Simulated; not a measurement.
Input (B3LYP-D3(BJ)/def2-TZVP):

Input:
```yaml
crystal:
  periodic: [false, false, false]
  atoms:
    - {symbol: C, position_ang: [1.51404324, -0.31252681, -0.27966732]}
    - {symbol: C, position_ang: [0.43098088, -0.38038075, 0.49432870]}
    - {symbol: C, position_ang: [-0.78980306, 0.33395901, -0.05661842]}
    - {symbol: O, position_ang: [-1.95819638, -0.06089718, 0.70391882]}
    - {symbol: H, position_ang: [1.62231940, 0.19995195, -1.27483007]}
    - {symbol: H, position_ang: [2.45313494, -0.78434948, 0.03089658]}
    - {symbol: H, position_ang: [-1.03116773, 0.12175424, -1.11890715]}
    - {symbol: H, position_ang: [-0.70699204, 1.43498481, 0.04490167]}
    - {symbol: H, position_ang: [-1.56091969, -0.62448076, 1.38732076]}
basis:
  gaussian:
    orbitals: def2-TZVP
hamiltonian:
  xc: b3lyp
  dispersion: d3bj
total_charge: -1
relax: {f_tol: 0.002, max_steps: 150}
```

Output:

```
WARN dft: RAYON_NUM_THREADS=4 ignored (pool sized by the plan → 4); use --threads N
Functional definition: B3LYP
integrals: 0.05 GiB planned
911 factors; their error is unknown
mean field: 0.58 GiB planned
mean field evaluation 1: about -5234.8552 eV, gradient 4.4e1 eV
mean field evaluation 2: about -5229.0135 eV, gradient 6.1e1 eV
mean field evaluation 4: about -5239.6549 eV, gradient 5.8e0 eV
mean field evaluation 8: about -5239.7125 eV, gradient 5.1e-1 eV
mean field evaluation 16: about -5239.7128 eV, gradient 4.0e-5 eV
mean field -5239.71282233 eV, -192.5558946156 hartree, gradient 4.0e-5 eV, S^2 0.000000; 0 other end points of the search recorded, 0 dependent functions left out
the calculation of the forces begins
reference -5239.71305035 eV, -192.5559029954 hartree; 16, 16 occupied and 138, 138 virtual orbitals, 911 factors
relax step   1: F+E_penalty+E_count = -5239.94868333 eV  Δ(F+E_penalty+E_count) = +0.000e0 eV  max|allowed force component| = 8.697e-1 eV/Å  Δτ_max = 0.0000 Å  (29 SCF iters, accepted)
these checks for a lower state are left out or cut short: starts, cluster_reference, orbital_swaps, neighbouring_geometries, increment
integrals: 0.05 GiB planned
911 factors; their error is unknown
mean field: 0.58 GiB planned
mean field -5239.74478007 eV, -192.5570690408 hartree, gradient 2.1e-5 eV, S^2 0.000000; 0 other end points of the search recorded, 0 dependent functions left out
the calculation of the forces begins
reference -5239.74500882 eV, -192.5570774474 hartree; 16, 16 occupied and 138, 138 virtual orbitals, 911 factors
relax step   2: F+E_penalty+E_count = -5239.98003444 eV  Δ(F+E_penalty+E_count) = -3.135e-2 eV  max|allowed force component| = 3.715e-1 eV/Å  Δτ_max = 0.0248 Å  (32 SCF iters, accepted)
these checks for a lower state are left out or cut short: starts, cluster_reference, orbital_swaps, neighbouring_geometries, increment
integrals: 0.05 GiB planned
911 factors; their error is unknown
mean field: 0.58 GiB planned
mean field -5239.74820056 eV, -192.5571947418 hartree, gradient 2.1e-5 eV, S^2 0.000000; 0 other end points of the search recorded, 0 dependent functions left out
the calculation of the forces begins
reference -5239.74842942 eV, -192.5572031522 hartree; 16, 16 occupied and 138, 138 virtual orbitals, 911 factors
relax step   3: F+E_penalty+E_count = -5239.98392917 eV  Δ(F+E_penalty+E_count) = -3.895e-3 eV  max|allowed force component| = 1.386e-1 eV/Å  Δτ_max = 0.0270 Å  (32 SCF iters, accepted)
these checks for a lower state are left out or cut short: starts, cluster_reference, orbital_swaps, neighbouring_geometries, increment
integrals: 0.05 GiB planned
911 factors; their error is unknown
mean field: 0.58 GiB planned
mean field evaluation 32: about -5239.7557 eV, gradient 1.5e0 eV
mean field -5239.75056353 eV, -192.5572815792 hartree, gradient 2.0e-5 eV, S^2 0.000000; 0 other end points of the search recorded, 0 dependent functions left out
the calculation of the forces begins
reference -5239.75079150 eV, -192.5572899571 hartree; 16, 16 occupied and 138, 138 virtual orbitals, 911 factors
relax step   4: F+E_penalty+E_count = -5239.98652965 eV  Δ(F+E_penalty+E_count) = -2.600e-3 eV  max|allowed force component| = 8.667e-2 eV/Å  Δτ_max = 0.0220 Å  (33 SCF iters, accepted)
these checks for a lower state are left out or cut short: starts, cluster_reference, orbital_swaps, neighbouring_geometries, increment
integrals: 0.05 GiB planned
911 factors; their error is unknown
mean field: 0.58 GiB planned
mean field -5239.75104593 eV, -192.5572993072 hartree, gradient 2.0e-5 eV, S^2 0.000000; 0 other end points of the search recorded, 0 dependent functions left out
the calculation of the forces begins
reference -5239.75127398 eV, -192.5573076879 hartree; 16, 16 occupied and 138, 138 virtual orbitals, 911 factors
relax step   5: F+E_penalty+E_count = -5239.98693851 eV  Δ(F+E_penalty+E_count) = -4.089e-4 eV  max|allowed force component| = 4.566e-2 eV/Å  Δτ_max = 0.0042 Å  (35 SCF iters, accepted)
these checks for a lower state are left out or cut short: starts, cluster_reference, orbital_swaps, neighbouring_geometries, increment
integrals: 0.05 GiB planned
911 factors; their error is unknown
[...]
mean field: 0.58 GiB planned
mean field -5239.75112788 eV, -192.5573023188 hartree, gradient 2.0e-5 eV, S^2 0.000000; 0 other end points of the search recorded, 0 dependent functions left out
the calculation of the forces begins
reference -5239.75135588 eV, -192.5573106974 hartree; 16, 16 occupied and 138, 138 virtual orbitals, 911 factors
relax step   6: F+E_penalty+E_count = -5239.98700574 eV  Δ(F+E_penalty+E_count) = -6.723e-5 eV  max|allowed force component| = 2.677e-2 eV/Å  Δτ_max = 0.0022 Å  (35 SCF iters, accepted)
these checks for a lower state are left out or cut short: starts, cluster_reference, orbital_swaps, neighbouring_geometries, increment
integrals: 0.05 GiB planned
911 factors; their error is unknown
mean field: 0.58 GiB planned
mean field -5239.75120711 eV, -192.5573052305 hartree, gradient 2.0e-5 eV, S^2 0.000000; 0 other end points of the search recorded, 0 dependent functions left out
the calculation of the forces begins
reference -5239.75143500 eV, -192.5573136052 hartree; 16, 16 occupied and 138, 138 virtual orbitals, 911 factors
relax step   7: F+E_penalty+E_count = -5239.98701385 eV  Δ(F+E_penalty+E_count) = -8.118e-6 eV  max|allowed force component| = 1.558e-2 eV/Å  Δτ_max = 0.0054 Å  (35 SCF iters, accepted)
these checks for a lower state are left out or cut short: starts, cluster_reference, orbital_swaps, neighbouring_geometries, increment
integrals: 0.05 GiB planned
911 factors; their error is unknown
mean field: 0.58 GiB planned
mean field evaluation 64: about -5239.7512 eV, gradient 7.6e-3 eV
mean field -5239.75120022 eV, -192.5573049771 hartree, gradient 2.0e-5 eV, S^2 0.000000; 0 other end points of the search recorded, 0 dependent functions left out
the calculation of the forces begins
reference -5239.75142809 eV, -192.5573133512 hartree; 16, 16 occupied and 138, 138 virtual orbitals, 911 factors
relax step   8: F+E_penalty+E_count = -5239.98704345 eV  Δ(F+E_penalty+E_count) = -2.960e-5 eV  max|allowed force component| = 5.763e-3 eV/Å  Δτ_max = 0.0021 Å  (35 SCF iters, accepted)
these checks for a lower state are left out or cut short: starts, cluster_reference, orbital_swaps, neighbouring_geometries, increment
integrals: 0.05 GiB planned
911 factors; their error is unknown
mean field: 0.58 GiB planned
mean field -5239.75121065 eV, -192.5573053603 hartree, gradient 2.0e-5 eV, S^2 0.000000; 0 other end points of the search recorded, 0 dependent functions left out
the calculation of the forces begins
reference -5239.75143847 eV, -192.5573137326 hartree; 16, 16 occupied and 138, 138 virtual orbitals, 911 factors
relax step   9: F+E_penalty+E_count = -5239.98704992 eV  Δ(F+E_penalty+E_count) = -6.469e-6 eV  max|allowed force component| = 7.297e-3 eV/Å  Δτ_max = 0.0035 Å  (35 SCF iters, accepted)
these checks for a lower state are left out or cut short: starts, cluster_reference, orbital_swaps, neighbouring_geometries, increment
integrals: 0.05 GiB planned
911 factors; their error is unknown
mean field: 0.58 GiB planned
mean field -5239.75121573 eV, -192.5573055471 hartree, gradient 2.0e-5 eV, S^2 0.000000; 0 other end points of the search recorded, 0 dependent functions left out
the calculation of the forces begins
reference -5239.75144345 eV, -192.5573139157 hartree; 16, 16 occupied and 138, 138 virtual orbitals, 911 factors
relax step  10: F+E_penalty+E_count = -5239.98706591 eV  Δ(F+E_penalty+E_count) = -1.599e-5 eV  max|allowed force component| = 1.178e-2 eV/Å  Δτ_max = 0.0070 Å  (34 SCF iters, accepted)
these checks for a lower state are left out or cut short: starts, cluster_reference, orbital_swaps, neighbouring_geometries, increment
integrals: 0.05 GiB planned
911 factors; their error is unknown
mean field: 0.58 GiB planned
mean field -5239.75117494 eV, -192.5573040480 hartree, gradient 2.1e-5 eV, S^2 0.000000; 0 other end points of the search recorded, 0 dependent functions left out
the calculation of the forces begins
reference -5239.75140226 eV, -192.5573124021 hartree; 16, 16 occupied and 138, 138 virtual orbitals, 911 factors
relax step  11: F+E_penalty+E_count = -5239.98707187 eV  Δ(F+E_penalty+E_count) = -5.959e-6 eV  max|allowed force component| = 1.506e-2 eV/Å  Δτ_max = 0.0237 Å  (32 SCF iters, accepted)
these checks for a lower state are left out or cut short: starts, cluster_reference, orbital_swaps, neighbouring_geometries, increment
integrals: 0.05 GiB planned
911 factors; their error is unknown
mean field: 0.58 GiB planned
mean field -5239.75120529 eV, -192.5573051636 hartree, gradient 2.0e-5 eV, S^2 0.000000; 0 other end points of the search recorded, 0 dependent functions left out
the calculation of the forces begins
reference -5239.75143271 eV, -192.5573135209 hartree; 16, 16 occupied and 138, 138 virtual orbitals, 911 factors
relax step  12: F+E_penalty+E_count = -5239.98709163 eV  Δ(F+E_penalty+E_count) = -1.976e-5 eV  max|allowed force component| = 1.104e-2 eV/Å  Δτ_max = 0.0066 Å  (34 SCF iters, accepted)
these checks for a lower state are left out or cut short: starts, cluster_reference, orbital_swaps, neighbouring_geometries, increment
integrals: 0.05 GiB planned
911 factors; their error is unknown
mean field: 0.58 GiB planned
mean field evaluation 96: about -5239.7631 eV, gradient 7.4e-4 eV
mean field -5239.75118890 eV, -192.5573045610 hartree, gradient 2.0e-5 eV, S^2 0.000000; 0 other end points of the search recorded, 0 dependent functions left out
the calculation of the forces begins
reference -5239.75141646 eV, -192.5573129240 hartree; 16, 16 occupied and 138, 138 virtual orbitals, 911 factors
relax step  13: F+E_penalty+E_count = -5239.98707525 eV  Δ(F+E_penalty+E_count) = +1.638e-5 eV  max|allowed force component| = 8.612e-3 eV/Å  Δτ_max = 0.0052 Å  (35 SCF iters, rejected (line search))
these checks for a lower state are left out or cut short: starts, cluster_reference, orbital_swaps, neighbouring_geometries, increment
integrals: 0.05 GiB planned
911 factors; their error is unknown
mean field: 0.58 GiB planned
mean field -5239.75119537 eV, -192.5573047988 hartree, gradient 2.0e-5 eV, S^2 0.000000; 0 other end points of the search recorded, 0 dependent functions left out
the calculation of the forces begins
reference -5239.75142272 eV, -192.5573131540 hartree; 16, 16 occupied and 138, 138 virtual orbitals, 911 factors
relax step  14: F+E_penalty+E_count = -5239.98709527 eV  Δ(F+E_penalty+E_count) = -3.641e-6 eV  max|allowed force component| = 5.325e-3 eV/Å  Δτ_max = 0.0026 Å  (35 SCF iters, accepted)
these checks for a lower state are left out or cut short: starts, cluster_reference, orbital_swaps, neighbouring_geometries, increment
integrals: 0.05 GiB planned
911 factors; their error is unknown
mean field: 0.58 GiB planned
mean field -5239.75120493 eV, -192.5573051503 hartree, gradient 2.0e-5 eV, S^2 0.000000; 0 other end points of the search recorded, 0 dependent functions left out
the calculation of the forces begins
reference -5239.75143232 eV, -192.5573135068 hartree; 16, 16 occupied and 138, 138 virtual orbitals, 911 factors
relax step  15: F+E_penalty+E_count = -5239.98709924 eV  Δ(F+E_penalty+E_count) = -3.967e-6 eV  max|allowed force component| = 2.300e-3 eV/Å  Δτ_max = 0.0011 Å  (34 SCF iters, accepted)
these checks for a lower state are left out or cut short: starts, cluster_reference, orbital_swaps, neighbouring_geometries, increment
integrals: 0.05 GiB planned
911 factors; their error is unknown
mean field: 0.58 GiB planned
mean field -5239.75120544 eV, -192.5573051690 hartree, gradient 2.0e-5 eV, S^2 0.000000; 0 other end points of the search recorded, 0 dependent functions left out
the calculation of the forces begins
reference -5239.75143284 eV, -192.5573135257 hartree; 16, 16 occupied and 138, 138 virtual orbitals, 911 factors
relax step  16: F+E_penalty+E_count = -5239.98709950 eV  Δ(F+E_penalty+E_count) = -2.644e-7 eV  max|allowed force component| = 1.748e-3 eV/Å  Δτ_max = 0.0002 Å  (35 SCF iters, accepted)
integrals: 0.05 GiB planned
911 factors; their error is unknown
mean field: 0.58 GiB planned
mean field evaluation 128: about -5239.7512 eV, gradient 2.0e-5 eV
mean field -5239.75120544 eV, -192.5573051690 hartree, gradient 2.0e-5 eV, S^2 0.000000; 1 other end points of the search recorded, 0 dependent functions left out
the calculation of the forces begins
reference -5239.75143284 eV, -192.5573135257 hartree; 16, 16 occupied and 138, 138 virtual orbitals, 911 factors
Total energy: -5239.98732690 eV, -192.5659824726 hartree
Atom 0 at     1.526224    -0.317788    -0.280743 Å, force     0.001651     0.000175    -0.001748 eV/Å
Atom 1 at     0.422626    -0.338080     0.478399 Å, force    -0.000720     0.000216     0.001003 eV/Å
Atom 2 at    -0.800928     0.342839    -0.047092 Å, force    -0.000339    -0.000089    -0.000245 eV/Å
Atom 3 at    -1.977236    -0.084779     0.693179 Å, force     0.000694    -0.000304     0.000361 eV/Å
Atom 4 at     1.597745     0.158167    -1.279828 Å, force    -0.000360    -0.000115     0.000531 eV/Å
Atom 5 at     2.462308    -0.783041     0.038860 Å, force    -0.000454     0.000008     0.000384 eV/Å
Atom 6 at    -1.006377     0.137685    -1.113791 Å, force    -0.000149     0.000194     0.000208 eV/Å
Atom 7 at    -0.712112     1.436127     0.066371 Å, force     0.000279    -0.000248    -0.000114 eV/Å
Atom 8 at    -1.538850    -0.623115     1.375989 Å, force    -0.000602     0.000163    -0.000379 eV/Å
Dipole moment:    -0.228816     0.208107    -0.231713 e Å
```
